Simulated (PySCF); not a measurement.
Species: C₂H₁₀OPSi₂ (doublet state).
Structure used (GFN2-xTB), in Å, numbered top down from 1:
```
atom  x, y, z in Å
C1    -3.018    0.319    0.617
C2    -2.219   -0.812    0.108
O3    -0.883   -0.773    0.058
Si4    0.250    0.380    0.239
Si5    2.158   -0.906    0.072
P6     4.015    0.345    0.128
H7    -4.057    0.212    0.316
H8    -2.989    0.379    1.713
H9    -2.621    1.259    0.234
H10   -2.638   -1.794   -0.029
H11    0.064    1.107    1.511
H12    0.077    1.434   -0.783
H13    2.303   -1.687   -1.167
H14    2.359   -1.868    1.168
H15    3.597    1.160    1.162
H16    3.593    1.254   -0.823
```

The hyperfine couplings belong to this conformer and change with its torsions.

Identity: `C[CH]O[SiH2][SiH2]P` [radical].

Method used: PySCF 2.14.0, UKS B3LYP, pcH-1 on C H O P Si, non-relativistic, mean-field spin-orbit, GIAO. One conformer (not necessarily the lowest) at the GFN2-xTB geometry, without solvent, vibrations or thermal averaging. A GFN2-xTB geometry isn't a minimum of the functional, and hyperfine couplings can be far from their values at a DFT geometry. Stability of the SCF solution: not tested.

Largest spin populations (Mulliken): C2 (+0.92), C1 (-0.08), O3 (+0.07) and H8 (+0.07). C2 is the only atom above +0.15. The positive populations add up to 1.13 and the negative ones to -0.13, together 2S = 1. The angles at C2 add up to 358.5°, so it is planar; its axial dipolar tensor and the negative coupling of its proton fit spin in a p orbital normal to that plane.

(1) McConnell's relation a(H) = Q·ρ ties the coupling of a proton on a planar π carbon to the spin population of that carbon. What Q do the computed values give?

(2) How do the β-proton couplings of this frozen conformer go with θ, the angle between the C–H bond and the normal to the plane of the spin centre's three neighbours, both seen down the bond from centre to carbon?

(3) What would the freely rotating methyl group on C1 show?

Answers

(1) 
| H | C | ρ(C) | a(H) (G) | a/ρ (G) |
| --- | --- | --- | --- | --- |
| H10 | C2 | +0.925 | -21.66 | -23.4 |

One proton gives one ratio, Q = -23.4 G, and no test of linearity.

(2) 
```json
{"β H": "H7", "on": "C1", "centre": "C2", "θ (°)": "67", "cos²θ": "0.15", "a (G)": "+7.07"}
{"β H": "H8", "on": "C1", "centre": "C2", "θ (°)": "7", "cos²θ": "0.98", "a (G)": "+51.80"}
{"β H": "H9", "on": "C1", "centre": "C2", "θ (°)": "54", "cos²θ": "0.35", "a (G)": "+18.90"}
```

Fitting the Heller–McConnell form a = ρ(B0 + B2 cos²θ), with Mulliken ρ = 0.92, gives B0 = -0.4 G and B2 = 57.5 G, with a largest miss of 0.9 G. By this fit the coupling would be 52.8 G at θ = 0° and -0.3 G at 90°.

(3) Three equal couplings, a 1:3:3:1 quartet. The mean of the three values of this geometry estimates the splitting: 25.9 G, or 72.7 MHz (three bonds 120° apart have a mean cos²θ of 1/2 at any torsion).

Couplings in gauss use g_iso = 2.0031.

Time: 68 s (grids of density and orbitals included); peak memory 0.96 GiB. Hardware: Arm Neoverse V2, one thread, shared host with 96 logical CPUs at a one-minute load of 31.
